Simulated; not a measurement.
Abridged output of a molecular run:

```
Functional definition: HF
  name "HF"
  cite "Fock, Z. Phys. 61, 126 (1930) doi:10.1007/BF01340294"
  parent pbe
  exchange = exact_x
  correlation = 0
1064 factors; integrals over basis functions are off by at most 1.2e-3 eV
mean field evaluation 1: about -67483.6871 eV, gradient 4.0e1 eV
mean field evaluation 2: about -67483.7118 eV, gradient 4.0e1 eV
mean field evaluation 4: about -67487.5460 eV, gradient 4.1e0 eV
mean field evaluation 8: about -67487.6142 eV, gradient 5.5e-4 eV
mean field -67487.61418217 eV, -2480.1240764470 hartree, gradient 4.4e-6 eV, S^2 0.000000; 0 other end points of the search recorded, 0 dependent functions left out
16 core orbitals not correlated: weight in the atoms' cores, before any rotation towards them, 1.000 or more for the frozen orbitals, at most 0.000 for the correlated occupied ones
reference -67487.61418217 eV, -2480.1240764470 hartree; 17, 17 occupied and 75, 75 virtual orbitals, 1064 factors
second order -17.43943309 eV of doubles, -0.00000000 eV of singles
cycle   1  -17.78566504 eV  change   -3.5e-1 eV  update   1.2e-1
cycle   2  -18.36871657 eV  change   -5.8e-1 eV  update   3.8e-2
cycle   3  -18.51847633 eV  change   -1.5e-1 eV  update   2.2e-2
cycle   4  -18.50634323 eV  change    1.2e-2 eV  update   5.5e-3
cycle   5  -18.50532979 eV  change    1.0e-3 eV  update   2.9e-3
cycle   6  -18.50584501 eV  change   -5.2e-4 eV  update   9.2e-4
cycle   7  -18.50539189 eV  change    4.5e-4 eV  update   4.2e-4
cycle   8  -18.50543734 eV  change   -4.5e-5 eV  update   1.2e-4
cycle   9  -18.50547033 eV  change   -3.3e-5 eV  update   4.3e-5
cycle  10  -18.50545947 eV  change    1.1e-5 eV  update   1.4e-5
perturbative correction -0.51535502 eV, -0.0189389477 hartree
Total energy: -67506.63499667 eV, -2480.8230784869 hartree
```

Its atoms:

Z-matrix (Å, degrees):
```
C
Ge 1 1.983
H 1 1.095 2 108.9
H 1 1.091 2 112.7 3 -121.5
H 1 1.095 2 109.1 3 116.7
O 2 1.799 1 94.6 3 -59.5
Si 6 1.639 2 134.2 1 179.9
H 7 1.486 6 109.5 2 119.6
H 7 1.486 6 109.5 2 -120.9
H 7 1.491 6 111.1 2 -0.7
```

(1) Which basis set was used?
A. cc-pV(Q+d)Z
B. def2-SVP
C. def2-TZVPPD
D. def2-TZVPP

(2) Write the keys of the input that set method, charge and spin (a neutral closed shell needs none for the last two).

Results:

(1) B. It gives 108 functions.

(2) 
```yaml
correlation: {method: ccsd_t}
```

Wall-clock times of runs on this molecule (10 atoms): CCSD(T)/def2-TZVPP single point, 5.5 s on one NVIDIA H100 GPU, with 2 threads; CCSD(T)/def2-SVP single point, 15 s on 2 threads. The processor wasn't recorded. Some GPUs were shared with other jobs. The program was a development build.
